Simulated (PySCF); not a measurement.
# Two-component Hartree-Fock for No⁶⁶⁺ (nobelium, charge +66)

Start: [Kr]. Calculated with PySCF 2.14 in an uncontracted even-tempered set (15 s from 13 bohr⁻², ratio 2.8; 14 p from 17 bohr⁻², ratio 2.8; 9 d from 29 bohr⁻², ratio 2.8; 4 f from 72 bohr⁻², ratio 3): generalised Hartree-Fock with the X2C-1e Hamiltonian and a Gaussian nucleus; spin-orbit coupling (SO) screened by Boettger's factors.

```
spinor shell  electrons  ε, screened SO (eV)  weight of nominal j (screened SO)  rms radius, screened SO (bohr)
       1s1/2          2            -154291.1                              1.000                          0.0129
       2s1/2          2             -33582.7                              1.000                          0.0525
       2p1/2          2             -32628.9                              1.000                          0.0435
       2p3/2          4             -26140.8                              1.000                          0.0544
       3s1/2          2             -11739.3                              1.000                           0.133
       3p1/2          2             -11318.8                              1.000                           0.126
       3d3/2          4              -9092.1                              1.000                           0.125
       3d5/2          6              -8784.1                              1.000                           0.130
       4s1/2          2              -5563.7                              1.000                           0.279
       4p1/2          2              -5381.1                              1.000                           0.270
       4p3/2          4              -4843.6                              1.000                           0.294
```

Task: Where does 3p3/2 lie, and what is the 3p spin-orbit splitting (screened SO)?

Result: At -9710.1 eV, 1608.7 eV above 3p1/2.

```
   quantity   screened SO
E (hartree)  -32913.52275
        M_J             0
       ⟨J²⟩         0.000
       ⟨L²⟩         0.347
       ⟨S²⟩         0.347
```

Breit and QED terms are absent; they matter most for the inner s and p1/2 levels.

Densities and radii are taken from the X2C orbitals without a picture-change correction, which distorts them close to the nucleus.
